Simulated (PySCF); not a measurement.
CH₇BOSi, singlet, geometry from GFN2-xTB; PySCF with BLYP/6-31G, TDA.

Starting point, a job that works:

Here is a job for PySCF.
```python
from pyscf import gto, scf, dft, tdscf

mol = gto.M(
    atom='''
B    -0.591136    0.582294   -0.550360
H    -1.298161    1.368490   -1.075338
O    -0.299186   -0.427897   -1.357866
C     0.514003   -1.530115   -1.050816
H     0.913531   -1.476424   -0.033837
H    -0.078647   -2.441610   -1.160316
H     1.340817   -1.562070   -1.764466
Si    0.046458    0.801923    1.309598
H    -0.449657    2.009486    1.979602
H     1.514618    0.875866    1.433364
H    -0.327765   -0.308264    2.206251
''',
    basis='6-31g',
    charge=0,
    spin=0,
    verbose=4,
)

mf = dft.RKS(mol)
mf.xc = 'blyp'
mf.kernel()
td = mf.TDA()
td.nstates = 5
td.kernel()
td.analyze()
```

It converges to -431.72939 Eh.

Edit:
```diff
 mf.kernel()
-td = mf.TDA()
+td = mf.TDDFT_TDA()
 td.nstates = 5
```

What does the program do after this edit?

The class name is misspelt. The run stops with an error: `AttributeError: 'RKS' object has no attribute 'TDDFT_TDA'`.

Edit:
```diff
 td.nstates = 5
+td.max_cycle = 1
 td.kernel()
```

What happens when this is run?

td.max_cycle is too small. The run doesn't converge: `TD-SCF states [0, 1, 2, 3, 4] not converged.`.

Edit:
```diff
 td.nstates = 5
+td.analyze()
 td.kernel()
-td.analyze()
```

What does the program do after this edit?

td.analyze() was called ahead of td.kernel(). The run stops with an error: `TypeError: unsupported operand type(s) for *: 'NoneType' and 'float'`.
